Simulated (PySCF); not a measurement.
A species of formula CH9GeNSi has this rotational fingerprint, computed with PBE0-D3(BJ)/def2-SVP geometry optimisation, gas phase (PySCF):

```
Rotational constants : A = 6961, B = 1606, C = 1398 MHz
Dipole components    : |μa| = 0.95 D, |μb| = 0.47 D, |μc| = 0.83 D
Inertial defect      : -25.75 u·Å²
κ                    : -0.93
```

Question: Which structure is it? (One computed conformer of each.)
A. `[NH2:1][SiH2:2][CH2:3][GeH3:4]` with H–N1–Si2–C3 62° and -156°, N1–Si2–C3–Ge4 41°
B. `[NH2:1][GeH2:2][CH2:3][SiH3:4]` with H–N1–Ge2–C3 71° and -161°, N1–Ge2–C3–Si4 37°
C. `[CH3:1][GeH2:2][NH:3][SiH3:4]` with C1–Ge2–N3–Si4 164°
D. `[NH2:1][CH2:2][GeH2:3][SiH3:4]` with H–N1–C2–Ge3 -68° and 173°, N1–C2–Ge3–Si4 -40°

Answer: A. It is N[SiH2][CH2][GeH3], a near-prolate asymmetric top, point group C1. The candidates at the same level (rigid rotor, commonest isotopes):

```tsv
SMILES	A (MHz)	B (MHz)	C (MHz)	μa (D)	μb (D)	μc (D)	Δ (u·Å²)	point group	rotor
N[CH2][GeH2][SiH3]	3882	2608	1697	2.13	0.26	0.21	-26.18	C1	asymmetric top
[CH3][GeH2][NH][SiH3]	10815	1518	1394	1.41	1.20	0.17	-17.06	C1	near-prolate asymmetric top
N[SiH2][CH2][GeH3]	6961	1606	1398	0.95	0.47	0.83	-25.75	C1	near-prolate asymmetric top
[NH2][GeH2][CH2][SiH3]	6247	1901	1574	1.36	0.04	0.87	-25.63	C1	asymmetric top
```

`[CH3][GeH2][NH][SiH3]` has A 55 % too high; `N[CH2][GeH2][SiH3]` has B 62 % too high; `[NH2][GeH2][CH2][SiH3]` has B 18 % too high. No structure here is proved a minimum.

Time and hardware: 4 timed runs behind this (PBE0-D3(BJ)/def2-SVP geometry optimisation; inputs of 13 atoms) took 51 to 79 s of wall time each, on one thread of Arm Neoverse V1 or Arm Neoverse V2 (where recorded). Some hosts were shared with other jobs.
